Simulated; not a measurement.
Results of a calculation; reference values are marked as such.
Orbital eigenvalues (eV) of neutral americium, [Rn] 5f7 7s2, at several levels of relativity; Dirac values are averaged over j with weights 2j + 1. Spin-unpolarised spherical Kohn-Sham, BLYP, point nucleus unless stated (finite: rms radius 5.9048 fm), a radial shooting solver on a logarithmic mesh with Libxc functionals. A level marked "c x" has the speed of light scaled by that factor and shares open shells by 2j + 1; other Dirac levels either fill j = l - 1/2 first or share by 2j + 1.

| shell | non-rel. | scalar-rel. | Dirac, 2j+1 shares, finite nucleus | Dirac, c x 100 | change of magnitude, last against first (%) |
|---|---|---|---|---|---|
| 4p | -1083.5 | -1189.9 | -1211.0 | -1083.6 | 0.00 |
| 4d | -830.65 | -823.03 | -819.84 | -830.65 | 0.00 |
| 4f | -478.99 | -440.46 | -438.21 | -478.99 | 0.00 |
| 5s | -262.90 | -353.05 | -350.57 | -262.91 | 0.00 |
| 5p | -209.45 | -232.53 | -238.00 | -209.45 | 0.00 |
| 5d | -115.54 | -110.91 | -110.42 | -115.54 | 0.00 |
| 6s | -35.515 | -50.633 | -50.241 | -35.516 | 0.00 |
| 6p | -21.118 | -22.646 | -23.722 | -21.118 | 0.00 |
| 5f | -8.9614 | -2.3014 | -2.2369 | -8.9607 | -0.01 |
| 7s | -3.0843 | -3.7819 | -3.7894 | -3.0844 | 0.00 |
| 6d (empty) | -2.4827 | -1.0603 | -1.1089 | -2.4826 | -0.01 |
| 7p (empty) | -1.1694 | -0.84714 | - | -1.1694 | 0.00 |

Time and hardware: 4 timed runs behind this took 0.2 to 0.3 s of wall time each, on one thread (processor not recorded).
